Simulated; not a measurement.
Reaction (formal exchange of groups at the Si–O bond): `C[SiH2][AlH][O][SiH3]` + `C=CCC` → `C=CCC[SiH3]` + `C[SiH2][AlH][OH]`

Program: an electronic-structure code. Geometries: PBE0-D4/def2-TZVP. ΔE: electronic, gas phase. CCSD(T)/CBS adds triple-zeta CCSD(T) − MP2 to the extrapolated MP2 energy (def2 sets, frozen cores). Functionals use def2-TZVPP. B3LYP here is the variant with VWN-RPA as its local correlation; programs differ in this. One conformer a species, not always the lowest.

(1) Is it downhill or uphill in electronic energy at CCSD(T)/CBS, and by how much? (Best estimate.)

(2) What do these levels give: PBE-D4, r2SCAN-D4, B3LYP-D4, B2PLYP, r2SCAN, HF/def2-TZVPP, SCS-MP2/def2-TZVPP, CCSD/def2-TZVPP, CCSD(T)/def2-TZVPP, HF/def2-QZVPP, SCS-MP2/def2-QZVPP, HF/CBS(def2)? (An estimate is asked.)

Largest T1 diagnostic among the species: 0.012.

Results:

(1) The calculation gave: Uphill: ΔE = +117.5 kJ/mol.

(2) The program gave: PBE-D4 103.2, r2SCAN-D4 116.7, B3LYP-D4 120.7, B2PLYP 123.9, r2SCAN 117.2, HF/def2-TZVPP 145.9, SCS-MP2/def2-TZVPP 123.8, CCSD/def2-TZVPP 121.9, CCSD(T)/def2-TZVPP 118.0, HF/def2-QZVPP 148.1, SCS-MP2/def2-QZVPP 124.2, HF/CBS(def2) 148.4 kJ/mol.

The D4 term adds −4.0 kJ/mol with B3LYP and −2.0 kJ/mol with PBE0; it sums over pairs of atoms, weighted by their polarisabilities, and B3LYP, whose exchange is more repulsive, gets the larger term. From PBE to PBE0 (25 % exact exchange), in def2-TZVPP and without D4, ΔE moves by +6.1 kJ/mol.

Wall-clock times of runs on species here (11 to 15 atoms): PBE-D4/def2-TZVPP single point (4 runs), 1.9 to 3 s each; r2SCAN-D4/def2-TZVPP single point (4 runs), 2.9 to 6 s each; PBE0-D4/def2-TZVP relaxation (4 runs), 19 s to 2.2 min each; CCSD(T)/def2-TZVPP single point (4 runs), 93 s to 14 min each. They ran on 2 to 4 threads of Arm Neoverse V2 or Intel Xeon Platinum 8488C (where recorded). Some hosts were shared, and the program was a development build.
